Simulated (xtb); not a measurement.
xtb input:

```bash
xtb mol.xyz --gfn 2 --sp --chrg -1 --uhf 0
```
mol.xyz:
```
15

C      2.32459174    -0.53842230     0.02234111
C      0.94701840     0.03594421     0.36580575
N      0.04595774    -0.14693872    -0.70372444
C     -1.15488914     0.56918781    -0.52438518
C     -2.14648276     0.02020338     0.54446771
H      2.22727826    -1.60390489    -0.20742304
H      2.71819208    -0.04632750    -0.87227658
H      3.04111092    -0.41855756     0.84560901
H      1.08857573     1.12467750     0.63846637
H      0.65556798    -0.43013570     1.35150870
H     -0.99111549     1.65331701    -0.23936956
H     -1.71537784     0.60038842    -1.47589014
H     -1.68735729     0.01900203     1.53738679
H     -2.41294536    -1.01341088     0.29936444
H     -3.06706246     0.62204406     0.59931855
```

### Question
Predict the final energy.

### Answer
-16.69967 Eh (GFN2-xTB).

It need not be the lowest isomer of its formula. Whether it binds its extra electron was not tested at this geometry.
